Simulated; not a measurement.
Species: Ac3+. Configuration: [Xe] 4f14 5d10 6s1 6p6 7p1 (not the ground configuration). All-electron calculation, Dirac Kohn-Sham, RPBE, spin-unpolarised, spherical densities, point nucleus; open shells fill j = l - 1/2 first. Program: a radial shooting solver on a logarithmic mesh with Libxc functionals.

Normalised radial functions P(r) = r R(r) (large component), r in bohr:

r           6p1/2    6p3/2    7p1/2
0.001457   0.0126   0.0021   0.0057
0.001991   0.0172   0.0038   0.0078
0.002742   0.0239   0.0067   0.0108
0.003745   0.0333   0.0115   0.0151
0.005158   0.0470   0.0198   0.0213
0.007047   0.0656   0.0327   0.0297
0.009704   0.0910   0.0529   0.0412
0.01336    0.1215   0.0812   0.0550
0.01826    0.1510   0.1150   0.0683
0.02514    0.1672   0.1471   0.0757
0.03435    0.1471   0.1563   0.0665
0.0473     0.0648   0.1134   0.0293
0.06462   -0.0744   0.0018  -0.0338
0.08899   -0.2098  -0.1493  -0.0950
0.1216    -0.2036  -0.2165  -0.0919
0.1674     0.0237  -0.0745   0.0115
0.2306     0.2952   0.2092   0.1338
0.315      0.2427   0.2921   0.1074
0.4338    -0.1960  -0.0367  -0.0932
0.5926    -0.4922  -0.4260  -0.2182
0.8161    -0.1609  -0.3182  -0.0452
1.115      0.5286   0.2896   0.2624
1.535      0.9075   0.8098   0.3109
2.098      0.7144   0.7857  -0.0469
2.889      0.3034   0.4060  -0.4988
3.978      0.0669   0.1120  -0.6015
5.435      0.0069   0.0150  -0.3490
7.484      0.0002   0.0007  -0.0931
10.22      0.0000   0.0000  -0.0096

6p1/2: eigenvalue -51.402 eV, 4 radial nodes at r = 0.0553, 0.163, 0.382, 0.881 bohr, <r> = 1.74 bohr, 90 % of the charge inside 2.47 bohr. 6p3/2: eigenvalue -43.861 eV, 4 radial nodes at r = 0.0649, 0.183, 0.423, 0.975 bohr, <r> = 1.93 bohr, 90 % of the charge inside 2.74 bohr. 7p1/2: eigenvalue -18.170 eV, 5 radial nodes at r = 0.0553, 0.163, 0.380, 0.854, 2.03 bohr, <r> = 3.87 bohr, 90 % of the charge inside 5.44 bohr.

The run behind this took 0.24 s (wall time) on one thread (processor not recorded).
